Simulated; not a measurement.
Ionisation ladder of neodymium, from Nd XLVI to Nd LX. Each ion is in the ground configuration listed by NIST, and IE = E(next ion) - E(this ion), with E = 0 for the bare nucleus. Calculated with a radial shooting solver on a logarithmic mesh with Libxc functionals: scalar-relativistic Kohn-Sham, r2SCAN, spin-polarised, spherical densities, finite nucleus; open shells are filled with parallel spins first (spin-orbit coupling, left out, can overturn this in heavy ions); meta-GGA in the generalised Kohn-Sham scheme; Fermi nuclear charge, rms radius 4.9123 fm.

\begin{tabular}{lrrrrrr}
species & configuration & E (hartree) & IE, Delta-SCF (eV) & IE, NIST (eV) & kind & error (eV) \\ \hline
Nd XLVI & [Ne] 3s2 3p3 & -7722.4029 & 3723.0 & 3662 & theory & +61.0 \\
Nd XLVII & [Ne] 3s2 3p2 & -7585.5857 & 3815.2 & 3891 & theory & -75.8 \\
Nd XLVIII & [Ne] 3s2 3p1 & -7445.3800 & 3905.5 & 3997 & theory & -91.5 \\
Nd XLIX & [Ne] 3s2 & -7301.8572 & 4204.4 & 4198 & theory & +6.4 \\
Nd L & [Ne] 3s1 & -7147.3480 & 4306.3 & 4302 & theory & +4.3 \\
Nd LI & [Ne] & -6989.0940 & 9932.0 & 9742 & theory & +190.0 \\
Nd LII & [He] 2s2 2p5 & -6624.0993 & 10180.8 & 10002 & theory & +178.8 \\
Nd LIII & [He] 2s2 2p4 & -6249.9607 & 10422.5 & 10288 & theory & +134.5 \\
Nd LIV & [He] 2s2 2p3 & -5866.9408 & 10785.5 & 10555 & theory & +230.5 \\
Nd LV & [He] 2s2 2p2 & -5470.5798 & 11043.4 & 11384 & theory & -340.6 \\
Nd LVI & [He] 2s2 2p1 & -5064.7426 & 11293.9 & 11694 & theory & -400.1 \\
Nd LVII & [He] 2s2 & -4649.7007 & 12099.0 & 12082 & theory & +17.0 \\
Nd LVIII & [He] 2s1 & -4205.0714 & 12356.5 & 12341.7 & theory & +14.8 \\
Nd LIX & [He] & -3750.9791 & 50486 & 50339.6 & theory & +146.3 \\
Nd LX & 1s1 & -1895.6578 & 51583 & 51515.8 & theory & +67.7 \\
\end{tabular}

Reference values: NIST Atomic Spectra Database (exp. = measured, semi-emp. = semi-empirical, theory = theoretical value adopted there). The ionisation energy per charge of the ion left behind rises most, in proportion, at Nd LIX ([He]), from 213.04 to 855.69 eV. Open shells are spherical and high-spin; term and fine-structure splittings are not resolved. Spin-orbit splitting is averaged out at the scalar-relativistic level.

Timing: 15 timed runs behind this took 0.02 to 0.09 s of wall time each (median 0.05 s), on one thread (processor not recorded).
